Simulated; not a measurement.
Harmonic frequencies (cm⁻¹) at PBE0-D4/def2-TZVP from the program: 142, 162, 178, 360, 443, 502, 656, 659, 694, 748, 751, 786, 830, 904, 968, 1064, 1272, 1276, 1441, 1444, 1553, 2218, 3049, 3131, 3150, 3158, 3229.

Which molecule is it?
A. `[SiH3]C1C=CS1`
B. `C[SiH]1C=CS1`
C. `CC1[SiH2]C1=S`
D. `N[SiH]([SiH3])S`

B.

Wall times of runs on species here: PBE0-D4/def2-TZVP vibrational analysis (4 runs), 2 to 3 min each. They ran on 4 threads of various Arm Neoverse and Intel Xeon processors (where recorded). Some shared hosts; development build.
